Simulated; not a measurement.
Reactions of C₈H₁₈, SMILES `CCC(C)(CC)CC`.

Program: an electronic-structure code. Geometries: PBE0-D4/def2-TZVP. ΔE: electronic, gas phase. CCSD(T)/CBS adds triple-zeta CCSD(T) − MP2 to the extrapolated MP2 energy (def2 sets, frozen cores). This one scheme is used for every species. Functionals use def2-TZVPP. Triplets are unrestricted, without spin–orbit coupling. def2 core potentials past Kr. For Sn outer-core shells are correlated without core-valence functions, which leaves a few kJ/mol of doubt a bond. One conformer a species, not always the lowest.

| reaction | PBE0-D4 (kcal/mol) | HF/CBS(def2) (kcal/mol) | ωB97X-V (kcal/mol) | r2SCAN-D4 (kcal/mol) | CCSD(T)/CBS(def2) (kcal/mol) |
| --- | --- | --- | --- | --- | --- |
| `CCC(C)(CC)CC` → `CCCCCCCC` | 0.3 | -6.0 | 0.8 | 0.8 | 1.7 |
| `CCC(C)(CC)CC` + H₂ → `CCC(CC)CC` + CH₄ | -16.1 | -24.3 | -15.4 | -15.6 | -14.4 |
| `CCC(C)(CC)CC` → `CCCC(CC)CC` | 0.6 | -3.1 | 0.9 | 1.0 | 1.5 |
| `CCC(C)(CC)CC` → `CCC(CC)CC` + `[CH2]` (triplet) | 103.9 | 65.2 | 107.6 | 99.5 | 105.8 |
| `CCC(C)(CC)CC` → `CC(C)CC(C)(C)C` | -0.2 | -1.4 | -0.4 | -0.6 | -0.5 |
| `CCC(C)(CC)CC` + `CC(O)Cl` → `COC(C)Cl` + `CCC(C)(C)CC` | 7.5 | 4.2 | 6.7 | 6.6 | 7.8 |
| `CCC(C)(CC)CC` → `CCCCC(C)CC` | -0.1 | -4.3 | 0.3 | 0.2 | 0.9 |
| `CCC(C)(CC)CC` + `[SH][SnH3]` → `CC[S][SnH3]` + `CCC(C)CC` | 2.7 | 0.1 | 3.8 | 3.1 | 3.8 |
| `CCC(C)(CC)CC` + `NCN` → `CCNCN` + `CCC(C)CC` | 6.1 | 0.6 | 6.2 | 6.2 | 7.6 |
| `CCC(C)(CC)CC` + H₂ → `CCC(C)CC` + `CC` | -14.6 | -24.7 | -14.0 | -14.0 | -12.6 |

Largest T1 diagnostic: 0.012, for `[SH][SnH3]`.

Wall times of runs on species here (2 to 26 atoms): PBE0-D4/def2-TZVPP single point (18 runs), 0.05 to 10 s each on 2 to 6 threads, plus one NVIDIA H100 GPU for 8 of the runs; CCSD(T)/def2-TZVPP single point (18 runs), 0.1 s to 14 min each on 2 to 6 threads, plus one NVIDIA H100 GPU for 8 of the runs. They ran on various AMD EPYC and Arm Neoverse processors (where recorded). Some hosts and some GPUs were shared with other jobs. The program was a development build.
